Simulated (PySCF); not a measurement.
The numbers are results of TPSSh-D3(BJ)/def2-TZVP // CAM-B3LYP-D3(BJ)/def2-SVP in PySCF, not measurements. Gas-phase values, no solvent. One relaxed conformer stands for a flexible species; it need not be the lowest. Excitations are Tamm–Dancoff values on a coarser integration grid. The basis has no diffuse functions, so Rydberg states are missing or too high.

Reference species (SMILES): `[In]([O]C)([O]C)[CH2]C` (neutral, multiplicity 1).

```
Item                   Result
-------------------  --------
HOMO                 -6.27 eV
S1 excitation (TDA)   4.40 eV
T1 excitation (TDA)   4.08 eV
LUMO                 -1.33 eV
```

Changed species: `C[O][In]([O]C)[O]C` (0 of 3 OCH3 replaced by C2H5; the reference has 1 of 3 OCH3 replaced by C2H5).

Task: Give the shifts of the HOMO, S1 excitation (TDA), T1 excitation (TDA) and LUMO.

Result: the HOMO drops by 0.50 eV, to -6.77 eV; the S1 excitation (TDA) falls by 0.46 eV, to 3.94 eV; the T1 excitation (TDA) falls by 0.43 eV, to 3.65 eV; the LUMO decreases by 0.93 eV, to -2.26 eV.
